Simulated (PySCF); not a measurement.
Isomers of C6H11FOSi, mass 146.056 u with the commonest isotopes. Level of theory: PBE0/pcSseg-1 in PySCF (dipole) on a GFN2-xTB geometry, gas phase. One conformer each, none proved a minimum here; rigid rotors.

Problem. Order these by rotational constant C, largest first.
A. `[CH2:1]=[C:2]([CH3:3])[Si@@H:4]([CH:5]=[O:6])[C@@H:7]([CH3:8])[F:9]` with C1–C2–Si4–C5 -116°, C2–Si4–C5–O6 -38°, C2–Si4–C7–C8 79°
B. `[F:1][C@@H:2]1[CH2:3][CH2:4][CH:5]=[CH:6][C@H:7]1[O:8][SiH3:9]` with C6–C7–O8–Si9 -163°, F1–C2–C3–C4 176°, C2–C3–C4–C5 46°, C3–C4–C5–C6 -15°, C5–C6–C7–O8 -137°
C. `[CH3:1][C:2]#[C:3][Si@@H:4]([F:5])[C@H:6]([CH3:7])[CH2:8][OH:9]` with C3–Si4–C6–C7 -179°, Si4–C6–C8–O9 48°, C6–C8–O9–H 61°
D. `[CH3:1][CH2:2][CH2:3][SiH2:4]/[C:5]([F:6])=[CH:7]/[CH:8]=[O:9]` with C1–C2–C3–Si4 180°, C2–C3–Si4–C5 179°, C3–Si4–C5–F6 71°, C5–C7–C8–O9 179°

Solution. B (720.8 MHz), A (695.5 MHz), C (619.5 MHz), D (445.9 MHz).

Problem. Order these by dipole moment, largest first.
A. `[F:1][C@@H:2]1[CH2:3][CH2:4][CH:5]=[CH:6][C@H:7]1[O:8][SiH3:9]` with C6–C7–O8–Si9 -163°, F1–C2–C3–C4 176°, C2–C3–C4–C5 46°, C3–C4–C5–C6 -15°, C5–C6–C7–O8 -137°
B. `[CH2:1]=[C:2]([CH3:3])[Si@@H:4]([CH:5]=[O:6])[C@@H:7]([CH3:8])[F:9]` with C1–C2–Si4–C5 -116°, C2–Si4–C5–O6 -38°, C2–Si4–C7–C8 79°
C. `[CH3:1][CH2:2][CH2:3][SiH2:4]/[C:5]([F:6])=[CH:7]/[CH:8]=[O:9]` with C1–C2–C3–Si4 180°, C2–C3–Si4–C5 179°, C3–Si4–C5–F6 71°, C5–C7–C8–O9 179°

Solution. C (4.41 D), B (2.90 D), A (1.96 D).

Problem. Order these by radius of gyration √(Σ m r²/M), largest first.
A. `[F:1][C@@H:2]1[CH2:3][CH2:4][CH:5]=[CH:6][C@H:7]1[O:8][SiH3:9]` with C6–C7–O8–Si9 -163°, F1–C2–C3–C4 176°, C2–C3–C4–C5 46°, C3–C4–C5–C6 -15°, C5–C6–C7–O8 -137°
B. `[CH2:1]=[C:2]([CH3:3])[Si@@H:4]([CH:5]=[O:6])[C@@H:7]([CH3:8])[F:9]` with C1–C2–Si4–C5 -116°, C2–Si4–C5–O6 -38°, C2–Si4–C7–C8 79°
C. `[CH3:1][C:2]#[C:3][Si@@H:4]([F:5])[C@H:6]([CH3:7])[CH2:8][OH:9]` with C3–Si4–C6–C7 -179°, Si4–C6–C8–O9 48°, C6–C8–O9–H 61°
D. `[CH3:1][CH2:2][CH2:3][SiH2:4]/[C:5]([F:6])=[CH:7]/[CH:8]=[O:9]` with C1–C2–C3–Si4 180°, C2–C3–Si4–C5 179°, C3–Si4–C5–F6 71°, C5–C7–C8–O9 179°

Solution. D (2.868 Å), C (2.427 Å), B (2.287 Å), A (2.218 Å).

```csv
SMILES,point group,Ia (u·Å²),Ib (u·Å²),Ic (u·Å²),κ,μa (D),μb (D),μc (D)
F[C@@H]1CCC=C[C@H]1O[SiH3],C1,196.66,538.64,701.14,-0.76,1.93,0.35,0.14
C=C(C)[Si@@H](C=O)[C@@H](C)F,C1,310.78,490.25,726.63,-0.28,0.82,2.78,0.00
CC#C[Si@@H](F)[C@H](C)CO,C1,285.29,619.97,815.78,-0.66,0.14,1.63,0.99
CCC[SiH2]/C(F)=C/C=O,C1,154.65,1115.05,1133.51,-0.99,4.35,0.65,0.37
```

Cost: 4 timed runs behind this (PBE0/pcSseg-1 NMR shielding; inputs of 20 atoms) took 77 s to 1.7 min of wall time each, on one thread of Arm Neoverse N1. The hosts were shared with other jobs.
